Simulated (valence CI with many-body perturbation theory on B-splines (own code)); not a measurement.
Mc¹⁰⁰⁺: electric-dipole lines

Level of theory: configuration interaction combined with many-body perturbation theory (CI+MBPT): five valence electrons over a frozen Dirac-Fock core [Ne], a basis of 11 s, 11 p, 10 d, 8 f, 5 g, 2 h functions for each j, with the one-electron correlation potential Σ1 (screened to all orders), the two-electron term Σ2, the three-electron term Σ3, Breit, model QED; selected single and double excitations, second order for the rest, scaled by the run's own slope (own B-spline code, finite nucleus).

No measured spectrum was set against this ion. As an estimate, large intervals hold to a few tenths of a per cent, small ones and those within an open d or f shell to about a per cent. Among the levels kept, up to 4000 cm⁻¹ of a level comes from second order outside the variational space, and about a tenth of that is noise between levels of different J, which matters for small intervals. The start configuration was taken from a lighter ion of the sequence.

Lines 1 to 50 of 534 in falling wavelength, among levels below 69875 × 10³ cm⁻¹, chosen from the strongest by gf and those to the six lowest levels. Wavelengths and rates use the calculated energies. Electric multipoles are in the length gauge, E1 and E2 with the static RPA response of the core. Weak lines are less certain than strong ones. Lines between different terms over intervals too small for the method are left out, as are lines whose strength nearly cancels. The highest levels of a list are the least certain.

Levels are named by their leading jj configuration (3d3/2^4 stands for four electrons in 3d with j = 3/2), which in mixed levels can hold well under half, so a name can repeat and another be missing. Letters in brackets count levels of one name in rising energy.

```tsv
λ vac (nm)	Upper	Lower	A (s⁻¹)	S (a.u.)
5.518	(3s^2 3p1/2^2 4f7/2) J=7/2	(3s^2 3p1/2^2 4d5/2) J=5/2	1.22e+11	8.10e-02
3.855	(3s 3p1/2 3p3/2^2 3d5/2) J=11/2	(3s^2 3p3/2^2 3d5/2) J=9/2	4.96e+10	1.68e-02
3.792	(3s 3p1/2 3p3/2^2 3d5/2) J=9/2 [b]	(3s^2 3p3/2^2 3d5/2) J=7/2	5.03e+10	1.35e-02
3.788	(3s 3p1/2^2 3p3/2^2) J=5/2	(3s^2 3p1/2 3p3/2^2) J=5/2	2.67e+10	4.29e-03
3.676	(3s^2 3p1/2 3p3/2 3d3/2) J=3/2 [a]	(3s^2 3p1/2 3p3/2^2) J=1/2	2.41e+08	2.37e-05
3.640	(3s 3p1/2^2 3p3/2 3d5/2) J=9/2	(3s^2 3p1/2 3p3/2 3d5/2) J=7/2 [a]	6.30e+10	1.50e-02
3.618	(3s 3p1/2^2 3d5/2^2) J=9/2	(3s^2 3p1/2 3d5/2^2) J=7/2	7.88e+10	1.84e-02
3.613	(3s 3p1/2^2 3p3/2^2) J=5/2	(3s^2 3p1/2 3p3/2^2) J=3/2	4.85e+10	6.77e-03
3.545	(3s 3p1/2^2 3p3/2^2) J=1/2	(3s^2 3p1/2 3p3/2^2) J=1/2	7.22e+10	3.17e-03
3.531	(3p1/2^2 3p3/2 3d3/2^2) J=7/2	(3s 3p1/2 3p3/2 3d3/2^2) J=7/2 [b]	6.86e+10	1.19e-02
3.460	(3s 3p1/2^2 3d3/2 3d5/2) J=9/2	(3s^2 3p1/2 3d3/2 3d5/2) J=9/2	5.66e+10	1.16e-02
3.410	(3s^2 3p1/2 3p3/2 3d3/2) J=1/2 [a]	(3s^2 3p1/2 3p3/2^2) J=1/2	3.85e+10	1.51e-03
3.400	(3s^2 3p1/2 3p3/2 3d3/2) J=3/2 [b]	(3s^2 3p1/2 3p3/2^2) J=1/2	9.53e+09	7.39e-04
3.381	(3s^2 3p1/2 3p3/2 3d3/2) J=3/2 [a]	(3s^2 3p1/2 3p3/2^2) J=5/2	5.38e+10	4.11e-03
3.360	(3s^2 3p1/2^2 4f5/2) J=5/2	(3s^2 3p1/2^2 4d3/2) J=3/2	4.98e+11	5.59e-02
3.299	(3s 3p1/2^2 3d3/2 3d5/2) J=7/2 [b]	(3s^2 3p1/2 3d3/2 3d5/2) J=9/2	1.02e+11	1.45e-02
3.295	(3s 3p1/2^2 3d5/2^2) J=7/2	(3s^2 3p1/2 3d5/2^2) J=9/2	1.11e+11	1.56e-02
3.279	(3s 3p1/2 3p3/2^2 3d5/2) J=9/2 [c]	(3s^2 3p3/2^2 3d5/2) J=9/2	6.90e+10	1.20e-02
3.250	(3s^2 3p1/2 3d3/2^2) J=5/2	(3s^2 3p1/2 3p3/2 3d3/2) J=7/2	1.01e+11	1.03e-02
3.241	(3s^2 3p1/2 3p3/2 3d3/2) J=3/2 [a]	(3s^2 3p1/2 3p3/2^2) J=3/2	4.68e+10	3.15e-03
3.238	(3s^2 3p1/2 3p3/2 3d3/2) J=5/2 [a]	(3s^2 3p1/2 3p3/2^2) J=5/2	2.74e+10	2.75e-03
3.179	(3s 3p1/2^2 3p3/2 3d5/2) J=7/2 [b]	(3s^2 3p1/2 3p3/2 3d5/2) J=9/2	9.60e+10	1.22e-02
3.146	(3s^2 3p1/2 3p3/2 3d3/2) J=3/2 [b]	(3s^2 3p1/2 3p3/2^2) J=5/2	8.04e+10	4.94e-03
3.109	(3s^2 3p1/2 3p3/2 3d3/2) J=5/2 [a]	(3s^2 3p1/2 3p3/2^2) J=3/2	1.73e+09	1.54e-04
3.092	(3s^2 3p1/2 3p3/2 3d3/2) J=7/2	(3s^2 3p1/2 3p3/2^2) J=5/2	8.65e+09	1.01e-03
3.079	(3p1/2^2 3p3/2^2 3d3/2) J=7/2	(3s 3p1/2 3p3/2^2 3d3/2) J=9/2	1.88e+11	2.17e-02
3.070	(3p1/2^2 3p3/2 3d3/2^2) J=5/2	(3p1/2^2 3p3/2^2 3d3/2) J=7/2	1.57e+11	1.35e-02
3.051	(3p1/2^2 3p3/2 3d3/2^2) J=7/2	(3s 3p1/2 3p3/2 3d3/2^2) J=9/2	1.75e+11	1.97e-02
3.032	(3s^2 3p1/2 3p3/2 3d3/2) J=1/2 [a]	(3s^2 3p1/2 3p3/2^2) J=3/2	1.76e+10	4.83e-04
3.020	(3s^2 3p1/2^2 3d3/2) J=3/2	(3s^2 3p1/2^2 3p3/2) J=3/2	3.55e+10	1.93e-03
2.915	(3s^2 3p1/2^2 4d5/2) J=5/2	(3s^2 3p1/2^2 4p3/2) J=3/2	1.23e+12	9.04e-02
2.681	(3s^2 3p1/2 3p3/2 3d3/2) J=1/2 [b]	(3s^2 3p1/2 3p3/2^2) J=1/2	5.53e+09	1.05e-04
2.662	(3s^2 3p1/2 3p3/2 3d3/2) J=5/2 [b]	(3s^2 3p1/2 3p3/2^2) J=5/2	8.46e+09	4.72e-04
2.642	(3s^2 3p1/2 3p3/2 3d3/2) J=3/2 [c]	(3s^2 3p1/2 3p3/2^2) J=1/2	5.35e+09	1.95e-04
2.574	(3s^2 3p1/2 3p3/2 3d3/2) J=5/2 [b]	(3s^2 3p1/2 3p3/2^2) J=3/2	4.20e+09	2.12e-04
2.486	(3s^2 3p1/2 3p3/2 3d3/2) J=3/2 [c]	(3s^2 3p1/2 3p3/2^2) J=5/2	1.11e+10	3.38e-04
2.442	(3s^2 3p1/2 3p3/2 3d3/2) J=1/2 [b]	(3s^2 3p1/2 3p3/2^2) J=3/2	2.64e+10	3.79e-04
2.410	(3s^2 3p1/2 3p3/2 3d3/2) J=3/2 [c]	(3s^2 3p1/2 3p3/2^2) J=3/2	9.14e+08	2.53e-05
1.335	(3s 3p1/2^2 3d5/2^2) J=7/2	(3s^2 3p1/2 3d3/2 3d5/2) J=5/2 [c]	7.86e+11	7.39e-03
1.248	(3s^2 3p1/2 3p3/2 3d5/2) J=3/2 [a]	(3s^2 3p1/2 3p3/2^2) J=1/2	1.75e+10	6.71e-05
1.242	(3s^2 3p1/2 3p3/2 3d5/2) J=7/2 [a]	(3s^2 3p1/2 3p3/2^2) J=5/2	9.59e+09	7.25e-05
1.241	(3s 3p1/2^2 3d3/2 3d5/2) J=7/2 [b]	(3s 3p1/2^2 3p3/2 3d3/2) J=5/2 [b]	1.61e+12	1.22e-02
1.225	(3s 3p1/2^2 3d5/2^2) J=5/2	(3s 3p1/2^2 3p3/2 3d5/2) J=3/2 [b]	1.20e+12	6.55e-03
1.224	(3s 3p1/2^2 3d5/2^2) J=9/2	(3s 3p1/2^2 3p3/2 3d5/2) J=7/2 [b]	8.43e+11	7.63e-03
1.219	(3s^2 3p1/2 3d5/2^2) J=3/2	(3s^2 3p1/2 3p3/2 3d5/2) J=1/2	1.88e+12	6.73e-03
1.218	(3s 3p1/2^2 3d5/2^2) J=7/2	(3s^2 3p1/2 3d3/2 3d5/2) J=5/2 [b]	1.73e+12	1.23e-02
1.212	(3s^2 3p1/2 3p3/2 3d5/2) J=3/2 [a]	(3s^2 3p1/2 3p3/2^2) J=5/2	2.80e+11	9.83e-04
1.211	(3s^2 3p3/2 3d3/2 3d5/2) J=9/2 [a]	(3s^2 3p3/2^2 3d3/2) J=7/2	6.11e+11	5.36e-03
1.211	(3s^2 3p1/2 3d5/2^2) J=9/2	(3s^2 3p1/2 3p3/2 3d5/2) J=7/2 [b]	5.59e+12	4.90e-02
1.211	(3s^2 3p1/2 3d5/2^2) J=7/2	(3s^2 3p1/2 3p3/2 3d5/2) J=5/2 [b]	5.69e+12	3.98e-02
```

Run time: the run behind this took 2.8 min of wall time on one thread of Arm Neoverse V1. The host was shared, so the time is rough.
